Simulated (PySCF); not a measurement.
Isomers of C4H8O2S, one GFN2-xTB conformer each. Single-point energies are computed at PBE0/pcSseg-1 (PySCF, gas phase, no added dispersion term), electronic only.

```csv
SMILES,GFN2-xTB relative energy (kJ/mol)
CO/C=C/[S@](C)=O,131.8
C[C@@H]1CCS1(=O)=O,46.4
O=S1(=O)CCCC1,0.0
C=CCS(C)(=O)=O,133.2
```

Conformers: `[CH3:1][O:2]/[CH:3]=[CH:4]/[S@:5]([CH3:6])=[O:7]` with C1–O2–C3–C4 -1°, C3–C4–S5–C6 108°; `[CH3:1][C@@H:2]1[CH2:3][CH2:4][S:5]1(=[O:6])=[O:7]` with C1–C2–C3–C4 -135°, C2–C3–C4–S5 17°, C3–C4–S5–O6 95°, C1–C2–S5–C4 134°; `[O:1]=[S:2]1(=[O:3])[CH2:4][CH2:5][CH2:6][CH2:7]1` with O1–S2–C4–C5 100°, S2–C4–C5–C6 39°, C4–C5–C6–C7 -54°, C5–C6–C7–S2 39°; `[CH2:1]=[CH:2][CH2:3][S:4]([CH3:5])(=[O:6])=[O:7]` with C1–C2–C3–S4 -114°, C2–C3–S4–C5 65°.

Task: What does PBE0/pcSseg-1 give for the same structures?

Result: 
```
            SMILES  PBE0/pcSseg-1 E (Eh)  PBE0/pcSseg-1 (kJ/mol)  GFN2-xTB (kJ/mol)  point group
     O=S1(=O)CCCC1            -705.28298                     0.0                0.0           C2
C[C@@H]1CCS1(=O)=O            -705.26679                    42.5               46.4           C1
    C=CCS(C)(=O)=O            -705.25194                    81.5              133.2           C1
  CO/C=C/[S@](C)=O            -705.24895                    89.3              131.8           C1
```

Both levels put the same isomer lowest; measured from each level's own lowest isomer, the values differ by up to 51.7 kJ/mol (C=CCS(C)(=O)=O: 133.2 against 81.5). As drawn, the highest has a C=C bond outside aromatic rings, which the lowest lacks. Neighbours about 10 kJ/mol apart or less (C=CCS(C)(=O)=O and CO/C=C/[S@](C)=O) can change places with a better method, another conformer or zero-point energy.

Task: Which frontier levels, dipoles and rotational constants go with these structures?

Result: 
| SMILES | HOMO (eV, PBE0/pcSseg-1) | LUMO (eV) | dipole (D) | A, B, C (MHz) |
| --- | --- | --- | --- | --- |
| O=S1(=O)CCCC1 | -8.03 | 0.81 | 5.27 | 3772, 2061, 1894 |
| C[C@@H]1CCS1(=O)=O | -8.17 | 0.84 | 4.91 | 3183, 2250, 1831 |
| C=CCS(C)(=O)=O | -7.84 | -0.60 | 4.65 | 3943, 1545, 1483 |
| CO/C=C/[S@](C)=O | -6.50 | 0.14 | 4.63 | 5006, 1099, 996.5 |

Time and hardware: 4 timed runs behind this (PBE0/pcSseg-1 NMR shielding; inputs of 15 atoms) took 14 to 74 s of wall time each, on one thread of AMD EPYC 9R14 or Intel Xeon at 2.7 GHz (where recorded). Some hosts were shared, so the times are rough.
